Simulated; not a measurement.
Species: Th II. Configuration: [Rn] 6d1 7s2. Method: Dirac Kohn-Sham, PBEsol, spin-unpolarised, spherical densities, finite nucleus; open shells are shared between the two j in proportion to 2j + 1; Fermi nuclear charge, rms radius 5.7848 fm; computed with a radial shooting solver on a logarithmic mesh with Libxc functionals.

Unscreened Slater integrals over Kohn-Sham orbitals (hartree). Large and small components are both included.

\begin{tabular}{lr}
integral & value \\ \hline
F0(6d5/2,6d5/2) & 0.31108 \\
F2(6d5/2,6d5/2) & 0.16483 \\
F4(6d5/2,6d5/2) & 0.10979 \\
F0(6d5/2,6d3/2) & 0.31719 \\
F2(6d5/2,6d3/2) & 0.16785 \\
G2(6d5/2,6d3/2) & 0.16753 \\
G4(6d5/2,6d3/2) & 0.11165 \\
F0(6d5/2,7s1/2) & 0.26697 \\
G2(6d5/2,7s1/2) & 0.10264 \\
F0(6d5/2,6p3/2) & 0.36291 \\
F2(6d5/2,6p3/2) & 0.17157 \\
G1(6d5/2,6p3/2) & 0.18586 \\
G3(6d5/2,6p3/2) & 0.11663 \\
F0(6d3/2,6d3/2) & 0.32377 \\
F2(6d3/2,6d3/2) & 0.17159 \\
F0(6d3/2,7s1/2) & 0.27021 \\
G2(6d3/2,7s1/2) & 0.096497 \\
F0(6d3/2,6p3/2) & 0.37372 \\
F2(6d3/2,6p3/2) & 0.18136 \\
G1(6d3/2,6p3/2) & 0.20460 \\
G3(6d3/2,6p3/2) & 0.12803 \\
F0(7s1/2,7s1/2) & 0.24269 \\
F0(7s1/2,6p3/2) & 0.29240 \\
G1(7s1/2,6p3/2) & 0.035008 \\
F0(6p3/2,6p3/2) & 0.46682 \\
F2(6p3/2,6p3/2) & 0.25544 \\
\end{tabular}

Timing: the run behind this took 0.19 s of wall time on one thread (processor not recorded).
